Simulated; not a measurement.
Someone proposes this structure and relaxes it. C2H10OSi2 (intended: SMILES OCC([SiH3])[SiH3]), all coordinates scaled by 0.85.

```xyz
15

O      1.2763    -0.9194     1.2354
C      0.3057    -0.2440     1.0915
C     -0.1505    -0.3718    -0.1207
Si     0.8879     0.1872    -1.1960
Si    -1.5253     0.4169    -0.2863
H      1.5365    -0.7899     2.0273
H      0.5155     0.6627     1.2665
H     -0.3571    -0.5234     1.7067
H     -0.3109    -1.2842    -0.3022
H      1.1036     1.3991    -0.9785
H      0.4157     0.0470    -2.3448
H      1.9610    -0.4478    -1.1116
H     -2.3624    -0.0315     0.5262
H     -1.3396     1.6328    -0.0636
H     -1.9564     0.2663    -1.4499
```
Charge 0, spin multiplicity 1.

Question: What does the optimisation end at, by PBE0/def2-TZVP, restricted as run?

Answer: After 15 energy evaluations the energy has fallen by 12.03 eV and the intended bonds are there. Against the start: No longer counted as bonds: Si4–Si5 (2.59 → 3.10 Å). The end point (C1): minimum.

Final geometry:
```xyz
15

O      1.5869    -0.8903     1.3909
C      0.2975    -0.3070     1.3148
C     -0.1961    -0.4309    -0.1154
Si     1.1104     0.1889    -1.3316
Si    -1.8287     0.4584    -0.3853
H      1.9531    -0.7276     2.2638
H      0.3401     0.7537     1.6028
H     -0.3933    -0.8103     2.0053
H     -0.3730    -1.4902    -0.3434
H      1.7006     1.4512    -0.8109
H      0.4538     0.4911    -2.6357
H      2.1845    -0.8028    -1.5832
H     -2.7903     0.1372     0.7071
H     -1.6224     1.9328    -0.3968
H     -2.4232     0.0459    -1.6824
```

Bonds are judged by distance (1.2 times the sum of covalent radii, 1.32 for bridging hydrogen, 1.5 where pieces are held stiffly; atoms across a flat four-ring of two O, N, S or halogen bridges, and doubly bridged s-block atoms, are not joined).
